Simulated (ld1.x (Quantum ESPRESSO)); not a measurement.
# Plane-wave convergence, PAW potential for H

```
Element                 : hydrogen (H)
Generator               : ld1.x (Quantum ESPRESSO) 7.5
Type                    : PAW
Functional              : revPBE
Relativity              : scalar-relativistic
Frozen core             : none
Valence charge          : 1
Reference configuration : 1s1
Partial waves           : 1s (bound): rcut 0.65, rcutus 0.85 bohr; 1s channel at 1 Ry: rcut 0.65, rcutus 0.85 bohr; 2p channel at 0.4 Ry: rc 0.70 bohr
Local potential         : the p channel
Core correction         : none
Augmentation charge     : BESSEL, radius 0.75 bohr
```

The pseudo-atom Hamiltonian at the reference potential is diagonalised in spherical Bessel functions j_l(qr) that vanish at 20 bohr, with q² up to the cutoff. All-electron valence levels (Ry): 1s -0.4810.

Problem. How do the lowest levels (Ry) of each channel move with the cutoff, and are there ghosts?

Solution.

```json
{"cutoff (Ry)": "8", "s #1": "-0.4251", "p #1": "0.0252", "d #1": "0.0757", "f #1": "0.1187", "f #2": "0.2561", "Σ f·Δε (mRy)": "55.8"}
{"cutoff (Ry)": "12", "s #1": "-0.4493", "p #1": "0.0251", "d #1": "0.0757", "f #1": "0.1187", "f #2": "0.2561", "Σ f·Δε (mRy)": "31.6"}
{"cutoff (Ry)": "15", "s #1": "-0.4574", "p #1": "0.0251", "d #1": "0.0757", "f #1": "0.1187", "f #2": "0.2561", "Σ f·Δε (mRy)": "23.5"}
{"cutoff (Ry)": "21", "s #1": "-0.4703", "p #1": "0.0251", "d #1": "0.0757", "f #1": "0.1187", "f #2": "0.2561", "Σ f·Δε (mRy)": "10.7"}
{"cutoff (Ry)": "30", "s #1": "-0.4765", "p #1": "0.0251", "d #1": "0.0757", "f #1": "0.1187", "f #2": "0.2561", "Σ f·Δε (mRy)": "4.4"}
{"cutoff (Ry)": "40", "s #1": "-0.4796", "p #1": "0.0251", "d #1": "0.0757", "f #1": "0.1187", "f #2": "0.2561", "Σ f·Δε (mRy)": "1.3"}
{"cutoff (Ry)": "45", "s #1": "-0.4801", "p #1": "0.0251", "d #1": "0.0757", "f #1": "0.1187", "f #2": "0.2561", "Σ f·Δε (mRy)": "0.8"}
{"cutoff (Ry)": "55", "s #1": "-0.4807", "p #1": "0.0251", "d #1": "0.0757", "f #1": "0.1187", "f #2": "0.2561", "Σ f·Δε (mRy)": "0.2"}
{"cutoff (Ry)": "400", "s #1": "-0.4809", "p #1": "0.0251", "d #1": "0.0757", "f #1": "0.1187", "f #2": "0.2561", "Σ f·Δε (mRy)": "0.0"}
```

Result: no extra level below or beside the all-electron valence levels (s, p, d, f tested); 10 mRy is reached at 25 Ry and 1 mRy at 45 Ry.

Time and hardware: the calculation behind this needed 0.42 s of wall time on one thread (processor not recorded).
